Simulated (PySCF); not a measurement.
Geometries of 2 isomers of CH7GeNS, from PBE0-D3(BJ)/def2-SVP geometry optimisation, gas phase in PySCF 2.14.0. One conformer each, no zero-point energy, no frequencies.

Question: Which is lower in electronic energy at this level?
A.
```xyz
11
angstrom
N     -0.928    1.097    0.099
C     -0.803   -0.297   -0.282
Ge     0.994   -0.954    0.211
S      2.315    0.714   -0.416
H     -1.728    1.542   -0.346
H     -1.048    1.200    1.105
H     -1.582   -0.974    0.121
H     -0.850   -0.371   -1.381
H      1.352   -2.254   -0.533
H      1.078   -1.203    1.736
H      1.205    1.509   -0.338
```
B.
```xyz
11
angstrom
C     -1.896   -0.157    0.061
S     -0.856    0.507    1.404
Ge     1.028    0.769    0.273
N      1.420   -0.857   -0.478
H     -2.787   -0.596    0.531
H     -1.353   -0.937   -0.492
H     -2.212    0.639   -0.628
H      0.876    1.740   -0.915
H      2.040    1.310    1.307
H      2.087   -0.841   -1.245
H      1.671   -1.590    0.178
```

Answer: B. That is `[GeH2]([S]C)[NH2]`, 7.7 kcal/mol below the other.

```tsv
SMILES	atoms numbered as above	E (Eh)	relative (kcal/mol)	relative (kJ/mol)	dipole (D)
C[S][GeH2][NH2]	[CH3:1][S:2][GeH2:3][NH2:4]	-2571.32647	0.0	0.0	2.08
N[CH2][GeH2][SH]	[NH2:1][CH2:2][GeH2:3][SH:4]	-2571.31428	7.7	32.0	3.76
```

As drawn, the higher has an S–H bond, which the lower lacks.

Of two timed runs behind this (PBE0-D3(BJ)/def2-SVP geometry optimisation; inputs of 11 atoms), the shorter took 30 s of wall time and the longer 39 s, on one thread of Arm Neoverse V2 (where recorded). Some hosts were shared with other jobs, which can slow a run.
